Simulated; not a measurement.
One elementary step

Start structure (ZnH$_{4}$O$_{2}$, singlet), relaxed at PBE0-D4/def2-TZVP:

Zn1  (-0.016, -0.331, -1.037)
H2  (-0.313, 0.078, -2.477)
O3  (0.324, -1.217, 0.522)
H4  (-0.768, 1.760, 0.813)
O5  (0.020, 1.296, 0.521)
H6  (0.580, -2.138, 0.521)
H7  (0.173, 0.552, 1.136)
(Å)

The step: ZnH₂O ([OH][ZnH]) + H₂O → ZnH₂O₂ ([OH][Zn][OH]) + H₂; bonds formed: H2–H4; dative contacts that become bonds: Zn1–O5; bonds broken: Zn1–H2, H4–O5. Basis: def2-TZVPP and def2-QZVPP; cores frozen in the correlated methods. The 3s and 3p shells of Cu and Zn are frozen; filled d shells are correlated. Extrapolation: Hartree–Fock as exp(−7.88 √X), correlation as X^−2.97. Energies below are by CCSD(T) at an estimated basis limit (MP2 extrapolated from triple and quadruple zeta, plus CCSD(T) − MP2 in triple zeta).

**Question.** What are the electronic barrier and the energy of the step, from the start structure to the end structure? (To be estimated.)

**Answer.** The calculation gives: Barrier 34.52 kcal/mol; step energy 8.66 kcal/mol (uphill); reverse barrier, their difference, 25.86 kcal/mol. Barrier and step energy count from the start structure, the reverse barrier from the end structure.

The saddle point: One imaginary mode of 1212i cm⁻¹.
| pair | start (Å) | saddle (Å) | end (Å) |
| --- | --- | --- | --- |
| Zn1–O5 | 2.25 | 1.94 | 1.77 |
| H2–H4 | 3.72 | 0.99 | 0.75 |
| Zn1–H2 | 1.53 | 1.85 | 2.49 |
| H4–O5 | 0.96 | 1.30 | 2.77 |

Zero-point energy (harmonic, PBE0-D4): ZPE is 27.78 kcal/mol at the start and 24.24 kcal/mol at the saddle, so the barrier goes from 34.52 to 30.98 kcal/mol.

First-order rate constant out of the start structure at 298 K by transition-state theory, with harmonic vibrational free energies alone and no tunnelling: ΔA‡ = 31.02 kcal/mol, so k = (kB T/h) exp(−ΔA‡/kB T) ≈ 10^-10 s⁻¹ (an order of magnitude at best: rotation, the number of equivalent paths and anharmonicity are left out).

The T1 diagnostic stays at or below 0.017.

The step is the kind of ligand exchange by which a precursor binds to a hydroxyl group, or is hydrolysed, in atomic layer deposition of oxides.

Labels in which every atom is bracketed show which atoms are joined, not bond orders.

For scale, one of the runs: CCSD(T)/def2-TZVPP, 182 basis functions, launched by `dft run in.yaml --threads 4 --pin off --events-out ev --progress --plain --max-ram 9574MiB`. The run took 31 s on 4 CPU threads of an Arm Neoverse V2 (shared host), with 1.9 GiB of host memory at its peak.
